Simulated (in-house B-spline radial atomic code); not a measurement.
Configurations of the plutonium ion Pu⁺, with energies counted from [Rn] 5f6 7s1. Method: Dirac-Hartree-Fock, average of configuration, Fermi nucleus of rms radius 5.8948 fm. Calculated with a B-spline radial code for spherical atoms. Energies include first-order Breit, QED and recoil terms.

Occupations are held fixed; configurations that lie above the ionisation limit could autoionise.

| configuration | E - E(ref) (eV) | highest orbital | its <r> (bohr) |
| --- | --- | --- | --- |
| [Rn] 5f5 7s2 | -0.83093 | 7s1/2 | 3.754 |
| [Rn] 5f7 | 4.7815 | 5f7/2 | 1.548 |
| [Rn] 5f6 9s1 | 7.7463 | 9s1/2 | 14.15 |
| [Rn] 5f6 9g1 | 9.9802 | 9g7/2 | 55.73 |
| [Xe] 4f14 5d10 5f6 6s2 6p5 7s1 8g1 | 32.722 | 8g7/2 | 42.89 |
| [Xe] 4f14 5d9 5f6 6s2 6p6 7s1 9p1 | 119.01 | 9p3/2 | 16.52 |
| [Xe] 4f14 5d9 5f6 6s2 6p6 7s1 10g1 | 120.93 | 10g7/2 | 69.87 |
| [Xe] 4f14 5d9 5f6 6s2 6p6 7s1 11g1 | 121.03 | 11g7/2 | 85.61 |

Order these further configurations by energy, lowest first.
A. [Xe] 4f14 5d9 5f6 6s2 6p6 7s1 8g1
B. [Rn] 5f6 10p1
C. [Rn] 5f5 7s1 10g1
D. [Xe] 4f14 5d9 5f6 6s2 6p6 7s1 7p1
E. [Rn] 5f6 8p1

E (6.8168 eV), B (9.0302 eV), C (10.186 eV), D (113.19 eV), A (120.63 eV).

How far above the reference does [Rn] 5f6 10s1 lie?

8.74 eV; its least bound orbital is 10s1/2 with <r> = 21.42 bohr.

How far above the reference does [Xe] 4f14 5d9 5f6 6s2 6p6 7s1 8p1 lie?

117.43 eV; its least bound orbital is 8p3/2 with <r> = 10.11 bohr.

How far above the reference does [Xe] 4f14 5d9 5f7 6s2 6p6 7s1 lie?

109.87 eV; its least bound orbital is 7s1/2 with <r> = 3.995 bohr.

Is the reference the lowest configuration at this level of theory?

No: [Rn] 5f5 7s2 lies 0.8309 eV lower. Averages of configurations without correlation can order differently from the measured ground levels.

Time and hardware: 18 timed runs behind this took 1.4 to 8.3 s of wall time each (median 3 s), on one thread (processor not recorded).
